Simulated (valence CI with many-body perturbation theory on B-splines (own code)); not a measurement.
## Mc109+: electric-dipole lines

Method: valence CI with perturbative core correlation (CI+MBPT): four valence electrons over a frozen Dirac-Fock core [He], radial functions for each j: 11 s, 11 p, 9 d, 7 f, 5 g, 2 h, 1 i, with the one-electron correlation potential Σ1, the two-electron term Σ2, the three-electron term Σ3, Breit, model QED; selected CI, second order for the rest (own B-spline code, finite nucleus).

No measured spectrum was set against this ion. As an estimate, large intervals hold to a few tenths of a per cent, small ones and those within an open d or f shell to about a per cent. Among the levels kept, up to 310 cm⁻¹ of a level comes from second order outside the variational space, and about a tenth of that is noise between levels of different J, which matters for small intervals. The start configuration was taken from a lighter ion of the sequence.

Lines 51 to 100 of 284 in falling wavelength, among levels below 48194 eV, chosen from the strongest by gf and those to the six lowest levels. Wavelengths and rates use the calculated energies. Electric multipoles are in the length gauge, E1 and E2 with the static RPA response of the core. Weak lines are less certain than strong ones. Lines between different terms over intervals too small for the method are left out, as are lines whose strength nearly cancels.

Levels are named by their leading jj configuration (3d3/2^4 stands for four electrons in 3d with j = 3/2), which in mixed levels can hold well under half, so a name can repeat and another be missing.

| λ vac (Å) | Upper | Lower | A (s⁻¹) | log gf | Branch % |
| --- | --- | --- | --- | --- | --- |
| 1.797 | (2s 2p1/2^2 4p1/2) J=1 | (2s 2p1/2^2 3d3/2) J=2 | 2.19e+14 | -0.50 | 7.9 |
| 1.797 | (2s^2 2p1/2 4p1/2) J=1 | (2s^2 2p1/2 3d3/2) J=2 | 2.20e+14 | -0.49 | 20.4 |
| 1.793 | (2s^2 2p1/2 4p1/2) J=0 | (2s^2 2p1/2 3d3/2) J=1 | 2.57e+14 | -0.91 | 24.2 |
| 1.787 | (2s 2p1/2^2 4s) J=1 | (2s 2p1/2^2 3p3/2) J=1 | 1.12e+14 | -0.79 | 6.6 |
| 1.782 | (2s 2p1/2^2 4s) J=1 | (2s 2p1/2^2 3p3/2) J=2 | 5.61e+14 | -0.10 | 33.1 |
| 1.782 | (2s^2 2p1/2 4s) J=0 | (2s^2 2p1/2 3p3/2) J=1 | 6.75e+14 | -0.49 | 39.7 |
| 1.781 | (2s^2 2p1/2 4s) J=1 | (2s^2 2p1/2 3p3/2) J=1 | 1.12e+14 | -0.80 | 6.0 |
| 1.780 | (2s 2p1/2^2 4s) J=0 | (2s 2p1/2^2 3p3/2) J=1 | 6.70e+14 | -0.50 | 40.5 |
| 1.780 | (2s^2 2p1/2 4s) J=1 | (2s^2 2p1/2 3p3/2) J=2 | 5.64e+14 | -0.09 | 30.4 |
| 1.605 | (2s 2p1/2^2 4p3/2) J=1 | (2s 2p1/2^2 3d5/2) J=2 | 9.09e+13 | -0.98 | 7.4 |
| 1.602 | (2s^2 2p1/2 4p3/2) J=1 | (2s^2 2p1/2 3d5/2) J=2 | 9.09e+13 | -0.98 | 35.9 |
| 1.602 | (2s^2 2p1/2 4p3/2) J=2 | (2s^2 2p1/2 3d5/2) J=3 | 8.41e+13 | -0.79 | 32.3 |
| 1.600 | (2s 2p1/2^2 4p3/2) J=2 | (2s 2p1/2^2 3d5/2) J=3 | 8.26e+13 | -0.80 | 32.9 |
| 1.529 | (2s 2p1/2^2 4f5/2) J=2 | (2s 2p1/2^2 3d5/2) J=2 | 1.16e+14 | -0.69 | 5.2 |
| 1.525 | (2s^2 2p1/2 4f5/2) J=3 | (2s^2 2p1/2 3d5/2) J=3 | 1.23e+14 | -0.52 | 5.6 |
| 1.525 | (2s^2 2p1/2 4f5/2) J=2 | (2s^2 2p1/2 3d5/2) J=2 | 1.21e+14 | -0.68 | 5.3 |
| 1.525 | (2s 2p1/2^2 4f5/2) J=3 | (2s 2p1/2^2 3d5/2) J=3 | 1.24e+14 | -0.52 | 5.6 |
| 1.502 | (2s 2p1/2^2 4f7/2) J=3 | (2s 2p1/2^2 3d5/2) J=2 | 1.90e+15 | 0.65 | 90.1 |
| 1.498 | (2s^2 2p1/2 4f7/2) J=4 | (2s^2 2p1/2 3d5/2) J=3 | 2.00e+15 | 0.78 | 94.8 |
| 1.498 | (2s^2 2p1/2 4f7/2) J=3 | (2s^2 2p1/2 3d5/2) J=2 | 1.90e+15 | 0.65 | 90.1 |
| 1.498 | (2s^2 2p1/2 4f7/2) J=3 | (2s^2 2p1/2 3d5/2) J=3 | 9.60e+13 | -0.65 | 4.5 |
| 1.498 | (2s 2p1/2^2 4f7/2) J=4 | (2s 2p1/2^2 3d5/2) J=3 | 2.00e+15 | 0.78 | 94.8 |
| 1.498 | (2s 2p1/2^2 4f7/2) J=3 | (2s 2p1/2^2 3d5/2) J=3 | 9.63e+13 | -0.64 | 4.6 |
| 1.435 | (2s 2p1/2^2 4d3/2) J=1 | (2s 2p1/2^2 3p3/2) J=1 | 1.58e+14 | -0.84 | 12.9 |
| 1.432 | (2s 2p1/2^2 4d3/2) J=2 | (2s 2p1/2^2 3p3/2) J=2 | 1.75e+14 | -0.57 | 13.3 |
| 1.431 | (2s^2 2p1/2 4d3/2) J=2 | (2s^2 2p1/2 3p3/2) J=2 | 1.71e+14 | -0.58 | 13.5 |
| 1.430 | (2s^2 2p1/2 4d3/2) J=1 | (2s^2 2p1/2 3p3/2) J=1 | 1.57e+14 | -0.84 | 2.3 |
| 1.398 | (2s^2 2p1/2 4f5/2) J=2 | (2s^2 2p1/2 3d3/2) J=1 | 1.82e+15 | 0.43 | 79.2 |
| 1.396 | (2s 2p1/2^2 4f5/2) J=3 | (2s 2p1/2^2 3d3/2) J=2 | 2.03e+15 | 0.62 | 91.2 |
| 1.396 | (2s 2p1/2^2 4f5/2) J=2 | (2s 2p1/2^2 3d3/2) J=1 | 1.84e+15 | 0.43 | 82.4 |
| 1.396 | (2s 2p1/2^2 4f5/2) J=2 | (2s 2p1/2^2 3d3/2) J=2 | 2.12e+14 | -0.51 | 9.5 |
| 1.394 | (2s^2 2p1/2 4f5/2) J=3 | (2s^2 2p1/2 3d3/2) J=2 | 2.03e+15 | 0.62 | 91.7 |
| 1.394 | (2s^2 2p1/2 4f5/2) J=2 | (2s^2 2p1/2 3d3/2) J=2 | 2.04e+14 | -0.53 | 8.9 |
| 1.382 | (2s 2p1/2^2 4d5/2) J=2 | (2s 2p1/2^2 3p3/2) J=1 | 8.92e+14 | 0.11 | 21.1 |
| 1.381 | (2s 2p1/2^2 4d5/2) J=3 | (2s 2p1/2^2 3p3/2) J=2 | 9.93e+14 | 0.30 | 23.5 |
| 1.380 | (2s^2 2p1/2 4d5/2) J=2 | (2s^2 2p1/2 3p3/2) J=1 | 8.89e+14 | 0.10 | 21.2 |
| 1.379 | (2s 2p1/2^2 4d5/2) J=2 | (2s 2p1/2^2 3p3/2) J=2 | 9.55e+13 | -0.87 | 2.3 |
| 1.379 | (2s^2 2p1/2 4d5/2) J=2 | (2s^2 2p1/2 3p3/2) J=2 | 9.95e+13 | -0.85 | 2.4 |
| 1.379 | (2s^2 2p1/2 4d5/2) J=3 | (2s^2 2p1/2 3p3/2) J=2 | 9.96e+14 | 0.30 | 24.2 |
| 1.132 | (2s 2p1/2^2 4p1/2) J=1 | (2s 2p1/2^2 3s) J=0 | 2.59e+14 | -0.83 | 9.3 |
| 1.121 | (2s^2 2p1/2 4p1/2) J=1 | (2s^2 2p1/2 3s) J=1 | 5.35e+14 | -0.52 | 49.5 |
| 1.121 | (2s^2 2p1/2 4p1/2) J=1 | (2s^2 2p1/2 3s) J=0 | 2.66e+14 | -0.82 | 24.6 |
| 1.121 | (2s 2p1/2^2 4p1/2) J=0 | (2s 2p1/2^2 3s) J=1 | 7.87e+14 | -0.83 | 73.8 |
| 1.121 | (2s 2p1/2^2 4p1/2) J=1 | (2s 2p1/2^2 3s) J=1 | 5.29e+14 | -0.52 | 19.0 |
| 1.118 | (2s^2 2p1/2 4p1/2) J=0 | (2s^2 2p1/2 3s) J=1 | 7.86e+14 | -0.83 | 74.0 |
| 0.9954 | (2s^2 2p1/2 4d3/2) J=1 | (2s^2 2p1/2 3p1/2) J=0 | 3.41e+14 | -0.82 | 5.0 |
| 0.9889 | (2s 2p1/2^2 4d3/2) J=1 | (2s 2p1/2^2 3p1/2) J=0 | 3.40e+14 | -0.83 | 27.8 |
| 0.9880 | (2s 2p1/2^2 4d3/2) J=2 | (2s 2p1/2^2 3p1/2) J=1 | 5.20e+14 | -0.42 | 39.5 |
| 0.9880 | (2s 2p1/2^2 4d3/2) J=1 | (2s 2p1/2^2 3p1/2) J=1 | 1.68e+14 | -1.13 | 13.7 |
| 0.9874 | (2s^2 2p3/2^2) J=2 | (2s 2p1/2^2 2p3/2) J=1 | 1.22e+13 | -2.05 | 28.5 |

**Question.** How does gf follow from A for the line at 1.781 Å?

**Answer.** gf = 1.4992 × (2J+1)_upper × A / σ², with σ = 56151848 cm⁻¹ and 2J+1 = 3: gf = 0.160.

Timing: the run behind this took 5.7 min (wall time) on one thread of Intel Xeon Platinum 8375C (Ice Lake). The host was shared with other jobs, which can slow a run.
